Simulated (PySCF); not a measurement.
BeF₂. Atoms are numbered in the order given.

```xyz
3

Be     0.0000     0.0000     0.0000
F      0.0000     0.0000    -1.3818
F      0.0000     0.0000     1.3818
```
Charge 0, spin multiplicity 1.

The structure is a stationary point at r2SCAN-D4/def2-TZVP. The isomer is the one that the SMILES or the coordinates give; other isomers of the formula were not compared.

The numbers are results of M06-2X/def2-TZVPD (PySCF), not measurements.

Mulliken values depend strongly on the basis, most of all with diffuse functions as here. Atomic charges (e):

| atom | IAO | Mulliken | meta-Löwdin |
|---|---|---|---|
| Be1 | 1.72 | 0.42 | ___ |
| F2 | -0.86 | -0.21 | ___ |
| F3 | -0.86 | -0.21 | ___ |

Q: Complete the blanks. (An estimate is asked for; the answer gives what the named calculation found.)

A: 
- Be1, meta-Löwdin: 1.60
- F2, meta-Löwdin: -0.80
- F3, meta-Löwdin: -0.80
